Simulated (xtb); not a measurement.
xtb input (GFN1-xTB):

```bash
xtb mol.xyz --gfn 1 --sp --chrg 1 --uhf 0
```
mol.xyz:
```
3

H     -0.00000000    -0.00000000    -1.39203139
O     -0.00000000    -0.00000000    -0.39505569
C      0.00000000     0.00000000     0.75874615
```

Output:

```
           -------------------------------------------------
          |                Calculation Setup                |
           -------------------------------------------------

           -------------------------------------------------
          |                 G F N 1 - x T B                 |
           -------------------------------------------------

        Reference                      10.1021/acs.jctc.7b00118
      * Hamiltonian:
        H0-scaling (s, p, d)           1.850000    2.250000    2.000000
        zeta-weighting                 0.000000
      * Dispersion:
        s8                             2.400000
        a1                             0.630000
        a2                             5.000000
        s9                             0.000000
      * Repulsion:
        kExp                           1.500000
        rExp                           1.000000
      * Coulomb:
        alpha                          2.000000
        third order                    atomic
        anisotropic                    false
      * Halogen bond correction:
        rad-scale                      1.300000
        damping                        0.440000

          ...................................................
          :                      SETUP                      :
          :.................................................:
          :  # basis functions                  10          :
          :  # atomic orbitals                  10          :
          :  # shells                            6          :
          :  # electrons                        10          :
          :  # halogen bonds                     0          :
          :  max. iterations                   250          :
          :  Hamiltonian                  GFN1-xTB          :
          :  restarted?                      false          :
          :  GBSA solvation                  false          :
          :  PC potential                    false          :
          :  electronic temp.          300.0000000     K    :
          :  accuracy                    1.0000000          :
          :  -> integral cutoff          0.2500000E+02      :
          :  -> integral neglect         0.1000000E-07      :
          :  -> SCF convergence          0.1000000E-05 Eh   :
          :  -> wf. convergence          0.2000000E-04 e    :
          :  Broyden damping             0.4000000          :
          :  net charge                          1          :
          :  unpaired electrons                  0          :
          ...................................................

 iter      E             dE          RMSdq      gap      omega  full diag
   1     -6.7601077 -0.676011E+01  0.382E+00    5.33       0.0  T
   2     -6.7606515 -0.543823E-03  0.226E+00    5.34       1.0  T
   3     -6.7607593 -0.107791E-03  0.147E-01    5.35       1.0  T
   4     -6.7607786 -0.192836E-04  0.996E-03    5.35       5.8  T
   5     -6.7607788 -0.281227E-06  0.241E-03    5.35      23.9  T
   6     -6.7607788 -0.116727E-07  0.215E-05    5.35    2681.7  T
   7     -6.7607788 -0.175859E-12  0.207E-06    5.35   27839.7  T

   *** convergence criteria satisfied after 7 iterations ***

         #    Occupation            Energy/Eh            Energy/eV
      -------------------------------------------------------------
         1        2.0000           -1.2250098             -33.3342
         2        2.0000           -1.0884290             -29.6177
         3        2.0000           -1.0108483             -27.5066
         4        2.0000           -1.0108483             -27.5066
         5        2.0000           -0.8380068             -22.8033 (HOMO)
         6                         -0.6415716             -17.4581 (LUMO)
         7                         -0.6415716             -17.4581
         8                         -0.4545704             -12.3695
         9                         -0.1623089              -4.4166
        10                          0.6481643              17.6374
      -------------------------------------------------------------
                  HL-Gap            0.1964352 Eh            5.3453 eV
             Fermi-level           -0.7397892 Eh          -20.1307 eV

 SCC (total)                   0 d,  0 h,  0 min,  0.002 sec
 SCC setup                      ...        0 min,  0.000 sec (  5.248%)
 Dispersion                     ...        0 min,  0.000 sec (  2.971%)
 classical contributions        ...        0 min,  0.000 sec (  1.591%)
 integral evaluation            ...        0 min,  0.000 sec ( 15.409%)
 iterations                     ...        0 min,  0.001 sec ( 42.177%)
 molecular gradient             ...        0 min,  0.001 sec ( 24.605%)
 printout                       ...        0 min,  0.000 sec (  7.306%)

         :::::::::::::::::::::::::::::::::::::::::::::::::::::
         ::                     SUMMARY                     ::
         :::::::::::::::::::::::::::::::::::::::::::::::::::::
         :: total energy              -6.687512252715 Eh    ::
         :: gradient norm              0.071332222924 Eh/a0 ::
         :: HOMO-LUMO gap              5.345272810294 eV    ::
         ::.................................................::
         :: SCC energy                -6.760778845856 Eh    ::
         :: -> electrostatic           0.181297967727 Eh    ::
         :: repulsion energy           0.073544720174 Eh    ::
         :: dispersion energy         -0.000278127033 Eh    ::
         :: halogen bond corr.         0.000000000000 Eh    ::
         :: add. restraining           0.000000000000 Eh    ::
         :: total charge               1.000000000000 e     ::
         :::::::::::::::::::::::::::::::::::::::::::::::::::::

           -------------------------------------------------
          |                Property Printout                |
           -------------------------------------------------

    * Orbital Energies and Occupations

         #    Occupation            Energy/Eh            Energy/eV
      -------------------------------------------------------------
         1        2.0000           -1.2250098             -33.3342
         2        2.0000           -1.0884290             -29.6177
         3        2.0000           -1.0108483             -27.5066
         4        2.0000           -1.0108483             -27.5066
         5        2.0000           -0.8380068             -22.8033 (HOMO)
         6                         -0.6415716             -17.4581 (LUMO)
         7                         -0.6415716             -17.4581
         8                         -0.4545704             -12.3695
         9                         -0.1623089              -4.4166
        10                          0.6481643              17.6374
      -------------------------------------------------------------
                  HL-Gap            0.1964352 Eh            5.3453 eV
             Fermi-level           -0.7397892 Eh          -20.1307 eV

  Mulliken/CM5 charges         n(s)   n(p)   n(d)
     1H     0.55540  0.71135   0.445  0.000  0.000
     2O    -0.17212 -0.36658   1.629  4.543  0.000
     3C     0.61672  0.65523   1.565  1.818  0.000

Wiberg/Mayer (AO) data.
largest (>0.10) Wiberg bond orders for each atom

 ---------------------------------------------------------------------------
     #   Z sym  total        # sym  WBO       # sym  WBO       # sym  WBO
 ---------------------------------------------------------------------------
     1   1 H    0.691 --     2 O    0.635
     2   8 O    2.735 --     3 C    2.101     1 H    0.635
     3   6 C    2.157 --     2 O    2.101
 ---------------------------------------------------------------------------

Topologies differ in total number of bonds
Writing topology from bond orders to xtbtopo.mol
Note: The following floating-point exceptions are signalling: IEEE_DENORMAL
normal termination of xtb

 dipole moment from electron density (au)
     X       Y       Z
   0.0000   0.0000  -1.1362  total (Debye):    2.888

           -------------------------------------------------
          | TOTAL ENERGY               -6.687512252715 Eh   |
          | GRADIENT NORM               0.071332222924 Eh/α |
          | HOMO-LUMO GAP               5.345272810294 eV   |
           -------------------------------------------------

------------------------------------------------------------------------
------------------------------------------------------------------------
 total:
 SCF:
```
